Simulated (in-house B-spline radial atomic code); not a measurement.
How numerical settings move a run on neutral livermorium, [Rn] 5f14 6d10 7s2 7p4. Computed with an all-electron radial atomic-structure program (B-spline basis): Dirac-Kohn-Sham LDA VWN5, spherical fractional occupations, Fermi nucleus of rms radius 6.12259 fm.

Command:
```bash
python run_scf.py task.json out
```
Settings of the sound reference run:
```
Z                116
electrons        116
configuration    [Rn] 5f14 6d10 7s2 7p4
hamiltonian      dirac
method           lda,vwn
spin_polarised   False
nucleus          fermi
rms_radius       6.122588
mass_number      293
atomic_mass      293.2046
speed_of_light   137.036
knot_spacing     0.22
spline_order     8
gauss_points     12
box_radius       50
max_iterations   70
damping          0.5
damped_steps     3
diis_vectors     10
tolerance        1e-08
start            Thomas-Fermi
```

Cost of the run: 3.2 s on 1 thread of Arm Neoverse N1, on a shared host.

It converges in 10 iterations to -52213.798909 hartree, with 7p3/2 at -4.26589 eV. The other runs change the listed settings, some to values that make no sense; their results aren't properties of the atom or ion. Radii are in bohr (the nuclear one in fm), a minus after a letter asks for a j subshell, and «unchanged» means within 1e-8 hartree. The run stops when the residual is below 10 × tolerance × max(1, Z/10), or a noise floor if that is larger, and the energy moves by less than 1e-8 × √|E| hartree; so very loose and very tight tolerances often act alike.

```tsv
changed settings	outcome
max_iterations = 3	not converged after 3 iterations, last residual 1.7e-01, last energy +7.10e-02 hartree from the reference
box_radius = 10	converged in 10 iterations, energy +8.59e-04 hartree from the reference, 7p3/2 level +5.6e-02 eV (the program warns: 7p3/2 reaches the box edge; 7p1/2 reaches the box edge)
diis_vectors = 4	converged in 11 iterations, energy unchanged, 7p3/2 level +6.4e-05 eV
max_iterations = 5, damping = 0.2, diis_vectors = 1, start = bare nucleus	not converged after 5 iterations, last residual 2.6e+00, last energy +1.15e+02 hartree from the reference
box_radius = 3, first_knot = 8.62e-07, max_iterations = 50, diis_vectors = 20, start = bare nucleus	converged in 10 iterations, energy +3.89e+00 hartree from the reference, 7p3/2 level +3.5e+01 eV (the program warns: 7p3/2 has a positive eigenvalue: unbound, held by the box; 7p1/2 has a positive eigenvalue: unbound, held by the box)
electrons = 117, configuration = [Rn] 5f14 6d10 7s2 7p4 8s-1, max_iterations = 75	stopped with error: j subshells need the Dirac Hamiltonian and l > 0
max_iterations = 2	not converged after 2 iterations, last residual 5.0e-01, last energy +1.14e+00 hartree from the reference
max_iterations = 100, damping = 0, diis_vectors = 2, tolerance = 1e-10, start = bare nucleus	converged in 31 iterations, energy unchanged, 7p3/2 level +5.7e-05 eV
diis_vectors = 1	not converged after 70 iterations, last residual 4.8e+00, last energy +1.35e+03 hartree from the reference
max_iterations = 8	not converged after 8 iterations, last residual 1.5e-04, last energy +1.02e-06 hartree from the reference
max_iterations = 5	not converged after 5 iterations, last residual 1.4e-02, last energy +7.61e-04 hartree from the reference
diis_vectors = 0	converged in 18 iterations, energy unchanged, 7p3/2 level +5.3e-05 eV
box_radius = 2	converged in 9 iterations, energy +3.13e+01 hartree from the reference, 7p3/2 level +1.7e+02 eV (the program warns: 7p3/2 has a positive eigenvalue: unbound, held by the box; 6d3/2 has a positive eigenvalue: unbound, held by the box)
spline_order = 7, max_iterations = 100, start = bare nucleus	converged in 13 iterations, energy -1.80e-05 hartree from the reference, 7p3/2 level +5.0e-05 eV
box_radius = 5	converged in 10 iterations, energy +2.15e-01 hartree from the reference, 7p3/2 level +4.1e+00 eV (the program warns: 7p3/2 reaches the box edge; 6p3/2 reaches the box edge)
```

What happens with spline_order = 3, max_iterations = 8?

Not converged after 8 iterations, last residual 1.5e-04, last energy +2.50e+00 hartree from the reference.

What happens with electrons = 119, configuration = [Rn] 5f14 6d10 7s2 7p4 8s3, max_iterations = 100?

Stopped with error: shell 8s holds at most 2 electrons.

What happens with box_radius = 3?

Converged in 10 iterations, energy +3.90e+00 hartree from the reference, 7p3/2 level +3.5e+01 eV (the program warns: 7p3/2 has a positive eigenvalue: unbound, held by the box; 7p1/2 has a positive eigenvalue: unbound, held by the box).

What happens with box_radius = 15?

Converged in 10 iterations, energy +3.30e-06 hartree from the reference, 7p3/2 level +4.4e-04 eV (the program warns: 7p3/2 reaches the box edge).
